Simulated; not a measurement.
Problem. Coulomb parameter of the 4f shell of the erbium ion Er2+ in the model configuration [Xe] 4f11 5d1, as a second difference U = [E(n + 0.25) + E(n - 0.25) - 2 E(n)] / (0.25)^2 with all orbitals relaxed. "Bare": the charge of the atom changes with n. "Screened": the 5d shell takes up the change at fixed total charge, which measures U(4f,4f) + U(5d,5d) - 2 U(4f,5d). All-electron calculation, scalar-relativistic Kohn-Sham, PBEsol, spin-unpolarised, spherical densities, point nucleus. Program: a radial shooting solver on a logarithmic mesh with Libxc functionals. Estimate both.

Solution. U(bare) = 17.607 eV, U(screened by 5d) = 5.139 eV, against the Slater integral F0(4f,4f) = 32.976 eV with frozen orbitals.

Run times: 5 timed runs behind this took 0.17 to 0.18 s of wall time each (median 0.17 s), on one thread (processor not recorded).
